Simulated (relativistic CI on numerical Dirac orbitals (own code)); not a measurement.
## What each ingredient does to the levels of Am LXXII

Base calculation: Dirac-Coulomb-Breit CI, separate exchange-only KLI orbitals for each configuration, QED by a radiative potential, unscaled Slater integrals.

CI space (outside the closed core [Ne]): 3s2 3p6 3d6, 3s2 3p5 3d7, 3s2 3p4 3d8, 3s 3p6 3d7, 3p6 3d8, 3s 3p5 3d8, 3s2 3p6 3d5 4s, 3s2 3p6 3d5 4p, 3s2 3p4 3d7 4s, 3s2 3p6 3d5 4d, 3s2 3p5 3d6 4s, 3s2 3p6 3d5 4f, 3s2 3p6 3d4 4s2, 3s 3p6 3d6 4s, 3s2 3p6 3d5 5s, 3p6 3d7 4s. Levels of other configurations are missing.

The lowest level and the first level of each name with at least 55 % of one term (blank where a level has no safe partner in the second run):

```tsv
Level	Base (eV)	Shift (eV)
3s2 3p6 3d6 3F_4	0.000	0.000
3s2 3p6 3d6 3P_0	40.695	-3.804
3s2 3p6 3d6 3H_6	229.389	+8.706
3s2 3p6 3d6 3G_5	230.214	+6.696
3s2 3p6 3d6 3P_1	266.183	+1.041
3s2 3p6 3d6 3F_3	266.453	+3.106
3s2 3p6 3d6 5D_2	446.849	+6.086
3s2 3p6 3d6 5D_0	450.354	+5.103
3s2 3p6 3d6 3H_5	458.735	+10.867
3s2 3p6 3d6 1I_6	461.952	+13.338
3s2 3p6 3d6 1S_0	550.598	+4.061
3s2 3p5 3d7 5G°_6	673.385	+9.057
3s2 3p5 3d7 3P°_0	689.630	+4.829
3s2 3p5 3d7 3F°_4	711.705	+5.461
```

At this charge energies of transitions that change n are usually good to better than 1 %, and those within a shell (Δn = 0) to a few per cent.

(1) One thing was changed in a second run, which moved the levels as shown. Which?
A. configuration mixing switched off
B. Breit term removed
C. valence Slater integrals scaled by 0.9
D. QED terms removed

Answers

(1) B. Breit term removed. The Breit term mainly narrows fine-structure intervals, so removing it widens them.

LS names give the leading component of a level, which can be under half, so a name can repeat, a term be missing and a line seem to break the LS rules.

Timing: of two timed runs behind this, the shorter took 1.2 s of wall time and the longer 1.9 s, on one thread (processor not recorded).
